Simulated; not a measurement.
Consider the formal exchange of groups at the Al–S bond: `C[SiH2][AlH][S][AlH2]` + CH₄ → `[CH3][AlH][SiH2]C` + `[AlH2][SH]`.

Gas-phase electronic energies from the program, PBE0-D4/def2-TZVP geometries. CCSD(T)/CBS is the MP2 limit (def2-TZVPP, def2-QZVPP) plus CCSD(T) − MP2 in def2-TZVPP, frozen cores. This one scheme is used for every species. DFT in def2-TZVPP. Each species was taken in one conformer, which may not be the lowest.

| level | ΔE (kJ/mol) | difference from CCSD(T)/CBS |
| --- | --- | --- |
| r2SCAN-D4 | 138.6 | 0.0 |
| PBE0-D4 | 138.3 | -0.3 |
| ωB97X-V | 133.5 | -5.1 |
| BLYP | 121.3 | -17.3 |
| PBE0 | 132.9 | -5.7 |
| r2SCANh | 137.6 | -1.0 |
| CCSD/def2-SVP | 136.4 | -2.2 |
| SCS-MP2/def2-TZVPP | 137.4 | -1.2 |
| HF/def2-QZVPP | 131.3 | -7.3 |
| SCS-MP2/def2-QZVPP | 138.7 | 0.1 |
| CCSD(T)/CBS | 138.6 | 0 |

Largest T1 diagnostic among the species: 0.012.

Leaving LDA and LC-ωPBE aside and taking each functional with its dispersion term where it has one, the values, not all of them listed here, spread over 9.8 kJ/mol, from CAM-B3LYP-D4 to BHLYP-D4. LDA lies +3.3 kJ/mol from PBE without D4. In def2-TZVPP, CCSD(T) changes the Hartree–Fock value by +3.6 kJ/mol (the triples alone add +2.8 kJ/mol) and MP2 changes it by +9.7 kJ/mol. The D4 term adds +9.6 kJ/mol with B3LYP and +5.4 kJ/mol with PBE0; it sums over pairs of atoms, weighted by their polarisabilities, and B3LYP, whose exchange is more repulsive, gets the larger term.

CCSD(T)/CBS has its own doubt, a few kJ/mol and more with outer-core shells, so smaller differences from it don't rank the levels.

B3LYP here is the variant with VWN-RPA as its local correlation; programs differ in this.

Wall times of runs on species here (5 to 13 atoms): CCSD(T)/def2-SVP single point (4 runs), 0.2 to 6 s each on 2 to 4 threads; LC-wPBE/def2-TZVPP single point (2 runs), 2.8 to 4.5 s each on 4 threads; PBE0-D4/def2-TZVP relaxation (4 runs), 0.85 s to 2.5 min each on 2 to 4 threads; PBE0-D4/def2-TZVP vibrational analysis (4 runs), 1.7 s to 4.6 min each on 2 to 4 threads. The processor was Arm Neoverse V1 (where recorded). Some hosts were shared with other jobs. The program was a development build.
